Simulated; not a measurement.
The numbers below are computed, except where a source is named.
Species: Tm+. Configuration: [Xe] 4f13 6s1 (the NIST ground configuration).

Level of theory: scalar-relativistic Kohn-Sham, PBEsol, spin-polarised, spherical densities, point nucleus; open shells are filled with parallel spins first (spin-orbit coupling, left out, can overturn this in heavy ions) (a radial shooting solver on a logarithmic mesh with Libxc functionals).

Energy parts (eV):
total: -369067.22
kinetic: 401176.66
electron-nucleus: -906852.62
Hartree: 144247.59
exchange-correlation: -7638.86

Orbitals (lengths in bohr, moments of r in powers of bohr; <r^-3> diverges for s and p1/2; r(max) is where P^2 peaks):
orbital	occ.	eigenvalue (eV)	<r^4>	<r^-3>	r(max)	<r^2>
1s up	1	-59275.27	8.081e-07	-	0.01261	0.0005486
1s down	1	-59275.26	8.081e-07	-	0.01261	0.0005486
2s up	1	-10006.41	0.0001249	-	0.07190	0.008518
2s down	1	-10006.38	0.0001249	-	0.07190	0.008518
2p up	3	-8836.267	0.00009546	15120	0.05855	0.006947
2p down	3	-8836.251	0.00009545	15120	0.05855	0.006947
3s up	1	-2253.948	0.004699	-	0.2033	0.05584
3s down	1	-2253.505	0.004697	-	0.2033	0.05583
3p up	3	-1899.694	0.004976	3278	0.2002	0.05629
3p down	3	-1899.252	0.004973	3279	0.2002	0.05628
3d up	5	-1462.296	0.003891	433.1	0.1633	0.04689
3d down	5	-1461.955	0.003888	433.2	0.1632	0.04687
4s up	1	-449.3975	0.1141	-	0.4643	0.2800
4s down	1	-448.5022	0.1142	-	0.4643	0.2800
4p up	3	-332.9930	0.1516	742.7	0.4857	0.3180
4p down	3	-332.1115	0.1517	742.4	0.4857	0.3181
4d up	5	-178.5004	0.2362	82.44	0.5012	0.3798
4d down	5	-177.6319	0.2367	82.38	0.5012	0.3800
5s up	1	-60.3502	4.376	-	1.090	1.705
5s down	1	-59.8753	4.380	-	1.092	1.707
5p up	3	-33.8278	9.783	90.37	1.253	2.471
5p down	3	-33.3996	9.637	90.22	1.255	2.460
4f up	7	-10.1387	3.041	11.45	0.4956	0.8983
6s up	1	-9.5665	301.0	-	3.108	14.13
4f down	6	-9.3487	3.026	11.39	0.4959	0.9038
6s down	0	-8.5349	297.1	-	3.088	13.98

The highest occupied level is 4f down at -9.349 eV. For comparison, the ionisation energy in NIST's Atomic Spectra Database is 12.07 eV (semi-empirical). In exact Kohn-Sham theory the highest level is minus the ionisation energy, but local and semilocal functionals leave it too shallow, through self-interaction and a potential that decays too fast; potentials with the right tail come closer. The density falls to 0.001 e/bohr^3 at r = 4.34 bohr.

Cost: the run behind this took 0.51 s (wall time) on one thread (processor not recorded).
